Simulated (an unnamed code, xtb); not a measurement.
Stretching the Ga1–H2 bond in BrGaH2 (SMILES [GaH2][Br]) (multiplicity 1 held, fragments rigid). Energies count from the point at 1.557 Å.
Geometry at that point (charge 0, multiplicity 1):
| atom | x (Å) | y (Å) | z (Å) |
|---|---|---|---|
| Ga | -0.6273 | -0.9764 | 0.1564 |
| H | -0.0705 | -1.9594 | 1.2286 |
| H | -1.8960 | -1.1018 | -0.7382 |
| Br | 0.6118 | 0.9523 | -0.1525 |

R- and RO- levels are restricted; in cc, def2 and unpolarised 6-31G sets they are followed outwards from rest. Unrestricted levels (U-) break spin symmetry where that is lower. Active spaces are followed from a long bond inwards. Curves can end on different states.

Cores are frozen in the correlated methods. Filled d and f shells under p-block atoms count as core.

The values were computed with the unnamed code; xtb for the GFN methods. Each number belongs to the level named beside it. The GFN methods have no spin term and hold the electronic entropy of 300 K.

```json
[
 {"level": "GFN2-xTB", "energy at R = 4.984 Å (kcal/mol)": "88.01"},
 {"level": "R-HF/cc-pVDZ", "energy at R = 4.984 Å (kcal/mol)": "158.93"},
 {"level": "R-MP2/cc-pVDZ", "energy at R = 4.984 Å (kcal/mol)": "107.74"},
 {"level": "U-SCS-MP2/cc-pVDZ", "energy at R = 4.984 Å (kcal/mol)": "78.09"},
 {"level": "U-CCSD(T)/cc-pVDZ", "energy at R = 4.984 Å (kcal/mol)": "78.45"},
 {"level": "R-CCSDT(Q)/cc-pVDZ", "energy at R = 4.984 Å (kcal/mol)": "78.28"},
 {"level": "SC-NEVPT2 on CASSCF(2,2)/cc-pVDZ", "energy at R = 4.984 Å (kcal/mol)": "…"},
 {"level": "FIC-MRCISD on CASSCF(2,2)/cc-pVDZ", "energy at R = 4.984 Å (kcal/mol)": "78.65"},
 {"level": "FIC-MRCISD+Q on CASSCF(2,2)/cc-pVDZ", "energy at R = 4.984 Å (kcal/mol)": "78.94"}
]
```

Q: What belongs in the gaps?

A: 
- SC-NEVPT2 on CASSCF(2,2)/cc-pVDZ, energy at R = 4.984 Å (kcal/mol): 75.88

Doubts at one or more of the structures used: a restricted determinant that unrestricted orbitals would lower (R-HF/cc-pVDZ, R-MP2/cc-pVDZ, R-CCSDT(Q)/cc-pVDZ); a spin-contaminated determinant (U-SCS-MP2/cc-pVDZ, U-CCSD(T)/cc-pVDZ); other coupled-cluster roots lie near (R-CCSDT(Q)/cc-pVDZ); T1 above 0.05 (R-CCSDT(Q)/cc-pVDZ).
